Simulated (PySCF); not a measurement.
Work out the structure from these simulated measurements.

Elements present: C, F and H. Monoisotopic mass: 120.0751 u.

| Item | Value |
| --- | --- |
| 13C NMR | chemical shifts (computed TMS as zero) by class: 159.9 (1 C), 128.0 (1 C), 118.6 (1 C), 29.9 (1 C), 27.9 (1 C), 17.5 (1 C) ppm [GIAO PBE0/pcSseg-1] |
| Rotational structure | rotational constants A, B, C: 2.899, 1.280, 1.007 GHz [GFN2-xTB] |
| 1H NMR | chemical shifts (computed TMS as zero) by class: 6.65 (1 H), 5.83 (1 H), 2.14 (2 H), 1.97 (3 H), 1.17 (3 H) ppm [GIAO PBE0/pcSseg-1] |
| NMR, other nuclei | isotropic shieldings of nuclei other than C and H, by class: 303 (2 F) ppm [GIAO PBE0/pcSseg-1] |
| Polarisability | 75.3 au [PBE0/def2-SVPD] |
| Dipole | 3.24 D [PBE0/def2-SVPD] |
| Triplet | lowest triplet excitation (Tamm–Dancoff): 4.22 eV [TDA PBE0/def2-SVPD] |

Electronic properties: PySCF, gas phase, density fitting. Levels stand in brackets. NMR shifts are as computed; neighbouring signals can stand in another order in a measured spectrum. The structure is a single GFN2-xTB conformer in the gas phase; no vibrational or solvent corrections. NMR classes are plain means over equivalent atoms (diastereotopic ones count apart unless rotation or inversion swaps them), as if these changed places fast.

Question: Which formula fits the mass and the elements?

Answer: C6H10F2 (calculated 120.0751). No other formula that holds each of these elements comes within 0.0003 u with a fitting electron parity and a possible valence count.

Question: Propose a structure and show how it fits.

Answer: Numbering: `[CH3:1][CH2:2]/[C:3]([CH3:4])=[CH:5]\[CH:6]([F:7])[F:8]`. Its formula, C6H10F2, gives 1 degree of unsaturation: 0 rings and 1 π bond in the structure found. 6 carbons fall into 6 classes; from least to most shielded: fully substituted alkene carbon [C3] (159.9 ppm), alkene CH carbon [C5] (128.0 ppm), CHF2 carbon [C6] (118.6 ppm), allylic carbon [C2] (29.9 ppm), allylic carbon [C4] (27.9 ppm), methyl carbon [C1] (17.5 ppm). Hydrogen classes from least to most shielded: 1 H on a CHF2 carbon, C6 (6.65 ppm), 1 H on an alkene CH carbon, C5 (5.83 ppm), 2 H on an allylic carbon, C2 (2.14 ppm, a mean of values up to 0.7 ppm apart in this geometry), 3 H on an allylic carbon, C4 (1.97 ppm), 3 H on a methyl carbon, C1 (1.17 ppm). The other shieldings belong to: 303 ppm, fluorine of a CF2 group [F7/F8]. The optimised geometry has point group C1 and is an asymmetric top. Structure: `CC/C(C)=C\C(F)F`. Computed isomers that give other values at the same levels: `FC1(F)CCCCC1` (rotational constant A: 3.222 GHz; this holds for the one conformer computed); `C=C(C)CC(C)(F)F` (13C chemical shifts (computed TMS as zero) by class: 151.6 (1 C), 130.7 (1 C), 122.4 (1 C), 51.1 (1 C), 26.2 (1 C), 25.2 (1 C) ppm); `CCC/C(F)=C(/C)F` (13C chemical shifts (computed TMS as zero) by class: 159.3 (1 C), 159.1 (1 C), 32.2 (1 C), 22.5 (1 C), 14.8 (1 C), 14.3 (1 C) ppm). The assignments are read from this structure; whether some other isomer fits the data as well wasn't checked.

Shape of the structure used: `[CH3:1][CH2:2]/[C:3]([CH3:4])=[CH:5]\[CH:6]([F:7])[F:8]`: C1–C2–C3–C4 96°, C3–C5–C6–F7 91°.

Cost: 5 timed runs behind this (inputs of 18 atoms) needed 26 to 56 s of wall time each (median 37 s), on one thread of Arm Neoverse V1 or Intel Xeon Platinum 8488C (where recorded). For example: PBE0/pcSseg-1 NMR shielding (3 runs), 26 to 37 s each; TDDFT PBE0/def2-SVPD, 56 s. This isn't a like-for-like benchmark. Some hosts were shared with other jobs.
